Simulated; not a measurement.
Reactions of CH6O4Si (`CO[Si](O)(O)O`).

Gas-phase electronic energies from the program, PBE0-D4/def2-TZVP geometries. CCSD(T)/CBS adds triple-zeta CCSD(T) − MP2 to the extrapolated MP2 energy (def2 sets, frozen cores). This one scheme is used for every species. Functionals use def2-TZVPP. For Br, Ga, Ti outer-core shells are correlated without core-valence functions, which leaves a few kJ/mol of doubt a bond. Scalar relativity is left out up to krypton. Each species was taken in one conformer, which may not be the lowest.

```
                                                                                   reaction  r2SCAN-D4 (kJ/mol)  CCSD(T)/CBS(def2) (kJ/mol)
                            `CO[Si](O)(O)O` + `C=CS[SiH3]` → `C=CS[Si](O)(O)O` + `CO[SiH3]`                  17                          19
                                       `CO[Si](O)(O)O` + `C=CS` → `C=CS[Si](O)(O)O` + CH₃OH                  48                          50
                `CO[Si](O)(O)O` + `[CH3][GaH][NH2]` → `C[NH][GaH][CH3]` + orthosilicic acid                 -22                         -24
                                 `CO[Si](O)(O)O` + `CC(N)N` → `CNC(C)N` + orthosilicic acid                 -34                         -36
                                          `CO[Si](O)(O)O` + H₂O → orthosilicic acid + CH₃OH                  -8                          -5
                  `CO[Si](O)(O)O` + `N[SiH]([SiH3])S` → `CO[Si](N)(O)O` + `O[SiH]([SiH3])S`                  -1                          -1
                                        `CO[Si](O)(O)O` + `FBBr` → `O[Si](O)(O)F` + `COBBr`                 -51                         -53
`CO[Si](O)(O)O` + `C[O][Ti]([OH])([O]C)[O]C` → `C[O][Ti]([O]C)([O]C)[O][Si](O)(O)O` + CH₃OH                 -35                         -41
```

Largest T1 diagnostic: 0.022, for `C[O][Ti]([OH])([O]C)[O]C`.

Wall-clock times of runs on species here (3 to 24 atoms): PBE0-D4/def2-TZVPP single point (20 runs), 0.2 to 14 s each on 2 to 11 threads, plus one NVIDIA H100 GPU for 4 of the runs; PBE0-D4/def2-TZVP vibrational analysis (16 runs), 0.8 s to 4.3 min each on 2 to 4 threads. They ran on various AMD EPYC, Arm Neoverse and Intel Xeon processors (where recorded). Some hosts and some GPUs were shared, and the program was a development build.
